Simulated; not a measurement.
Q: These are the eigenvalues of the occupied orbitals of an atom or ion with whole-number occupations (eV). All-electron calculation, Dirac Kohn-Sham, LDA (Slater exchange, VWN5 correlation), spin-unpolarised, spherical densities, point nucleus. Program: a radial shooting solver on a logarithmic mesh with Libxc functionals.

| orbital | eigenvalue |
|---|---|
| 1s1/2 | -106825.2 |
| 2s1/2 | -19712.31 |
| 2p1/2 | -18989.22 |
| 2p3/2 | -15741.18 |
| 3s1/2 | -4924.712 |
| 3p1/2 | -4596.470 |
| 3p3/2 | -3854.901 |
| 3d3/2 | -3328.307 |
| 3d5/2 | -3175.281 |
| 4s1/2 | -1233.139 |
| 4p1/2 | -1087.008 |
| 4p3/2 | -896.7771 |
| 4d3/2 | -662.0357 |
| 4d5/2 | -626.7818 |
| 4f5/2 | -318.8314 |
| 4f7/2 | -309.9509 |
| 5s1/2 | -275.8847 |
| 5p1/2 | -220.7821 |
| 5p3/2 | -177.8038 |
| 5d3/2 | -97.6412 |
| 5d5/2 | -91.4321 |
| 6s1/2 | -54.6060 |
| 6p1/2 | -39.1612 |
| 6p3/2 | -32.1580 |
| 7s1/2 | -14.9373 |

Which element is it, and in what charge state? The configuration may be excited. Open shells, if any, fill j = l - 1/2 first.

A: Z = 89, actinium, charge +2: Ac2+ in [Rn] 7s1. The list shows which subshells hold electrons but not how many an open one holds; the 1s level, -3925.8 hartree, gives Z - s = 88.6 by -(Z - s)^2/2, which with screening and relativity narrows Z to a few neighbours, and the depths of the outer levels then fix element, charge and occupations together.

Timing: the run behind this took 0.18 s of wall time on one thread (processor not recorded).
